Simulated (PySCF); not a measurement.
Does the structure fit the spectrum?

A compound C5H7ClO gives the data below (simulated from a calculation) and was assigned the structure `CC1(C(=O)Cl)CC1`.

$^{13}$C{$^{1}$H} NMR (computed): δ 183.7 (C), 31.7 (CH), 27.4 (CH), 23.4 (CH2), 13.5 (CH3).

$^{1}$H NMR (500 MHz, computed): δ 2.22 (m, 1H), 1.70 (m, 1H), 1.35 (d, 3H), 1.24 (m, 1H), 1.02 (m, 1H).

All values are calculated (PySCF 2.14): GIAO PBE0/pcSseg-1 shieldings, coordinates at the GFN2-xTB level. One computed conformer, rapidly exchanging positions averaged, isolated molecule, no relativistic terms.

References, each an isolated molecule treated in the same way: $^{1}$H and $^{13}$C against TMS.

(1) Compare with the shifts computed for the proposed structure, pairing carbons in order of shift.

(2) Which isomer fits?

## Answers

(1) Structure with atom numbers: `[CH3:1][C:2]1([C:3](=[O:4])[Cl:5])[CH2:6][CH2:7]1`. Each H is labelled by its parent atom.

```tsv
atom	computed for proposal	given list	difference
C3	186.7	183.7	+3.0
C2	30.3	31.7	-1.4
C6	22.5	27.4	-4.9
C7	22.5	23.4	-0.9
C1	21.9	13.5	+8.4
```

The rms difference is 4.6 ppm and the largest +8.4 ppm at C1 (methyl carbon). The proposal also would give 4 carbon signals, not 5. The carbon types in order of shift don't match either: C, C, CH2, CH2, CH3 for the proposal against C, CH, CH, CH2, CH3 in the data. The proposal doesn't fit.

(2) SMILES O=C([C@@H]1[C@H](C)C1)Cl.

Carbon types of the structure: 1 × C, 2 × CH, 1 × CH2, 1 × CH3, which accounts for all hydrogens. δC 183.7: carbonyl carbon. δC 31.7, 27.4, 23.4: three-membered-ring carbon. δC 13.5: methyl carbon; a saturated carbon with 1 carbon neighbour and no heteroatom attached. δH 1.35: hydrogen on a methyl carbon; far from electronegative atoms and π systems.

Other isomers checked: CC(C)C(Cl)=C=O (rms 23.2 ppm); CC(C)(Cl)C=C=O (rms 24.6 ppm).

The data come from this structure; uniqueness wasn't tested.

Carbons that carry Cl, above all several Cl atoms, come out too deshielded, partly because spin–orbit coupling is missing. Shifts are as computed. Against solution values, carbons near 30 ppm lie about +3 ppm off and those near 130 ppm about +5 ppm; carbons on Cl a further +6 ppm. Of 1211 compounds with measured shifts, 218 miss one by over three times the rms of a fit or turn the order of signals round; such compounds aren't used in these exercises. No couplings were computed; multiplicities are counted from neighbouring protons, with m where these are inequivalent, close in shift, in a saturated or five-membered ring or joined by F or P, and br s for small geminal =CH2 splittings.

Cost: 4 timed runs behind this (PBE0/pcSseg-1 NMR shielding; inputs of 14 atoms) needed 18 to 24 s of wall time each, on one thread of Arm Neoverse V1 (where recorded). Some hosts were shared with other jobs, which can slow a run.
